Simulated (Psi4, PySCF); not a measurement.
H$_{5}$OSi$_{2}$, charge +1, singlet, geometry from GFN2-xTB (a state made from the parent by changing its charge). Base run: PBE0/6-31G*, TDA in PySCF.

The PySCF input:
```python
from pyscf import gto, scf, dft, tdscf

mol = gto.Mole()
mol.atom = '''
    Si    1.597678   -0.386056    0.260282
    O     0.112438   -0.027969    0.013709
    Si   -1.586412    0.383590   -0.257156
    H     2.040172   -1.680792   -0.216181
    H     2.398993    0.608740    0.944059
    H    -1.453845    1.777831   -0.653348
    H    -1.930805   -0.568374   -1.302737
    H    -2.111738    0.120880    1.074765
'''
mol.basis = '6-31g*'
mol.charge = 1
mol.spin = 0
mol.verbose = 4
mol.build()

mf = dft.RKS(mol)
mf.xc = 'pbe0'
mf.kernel()
td = mf.TDA()
td.nstates = 5
td.kernel()
td.analyze()
```

Programs used: Psi4, PySCF; a row that names a program was run with it.

Variants of this job, named by their change:

```json
[
 {"change": "base", "first excitation (eV)": "4.77", "oscillator strength of the first": "0.001", "second (eV)": "5.59"},
 {"change": "functional = lc_wpbe", "first excitation (eV)": "5.45", "oscillator strength of the first": "0.000", "second (eV)": "7.26"},
 {"change": "code = psi4", "first excitation (eV)": "4.77", "oscillator strength of the first": "0.001", "second (eV)": "5.59"},
 {"change": "functional = bhandhlyp", "first excitation (eV)": "5.48", "oscillator strength of the first": "0.000", "second (eV)": "6.63"},
 {"change": "nstates = 10", "first excitation (eV)": "4.77", "oscillator strength of the first": "0.001", "second (eV)": "5.59"},
 {"change": "functional = pbe", "first excitation (eV)": "3.91", "oscillator strength of the first": "0.001", "second (eV)": "4.53"},
 {"change": "functional = blyp", "first excitation (eV)": "3.93", "oscillator strength of the first": "0.001", "second (eV)": "4.55"},
 {"change": "functional = wb97x", "first excitation (eV)": "5.38", "oscillator strength of the first": "0.000", "second (eV)": "7.02"},
 {"change": "functional = camb3lyp", "first excitation (eV)": "5.10", "oscillator strength of the first": "0.000", "second (eV)": "6.39"},
 {"change": "nstates = 2", "first excitation (eV)": "4.77", "oscillator strength of the first": "0.001", "second (eV)": "5.59"},
 {"change": "basis = 6-31G", "first excitation (eV)": "4.38", "oscillator strength of the first": "0.001", "second (eV)": "5.56"}
]
```

An iterative solver can miss low states, so a row lists the states that it found.
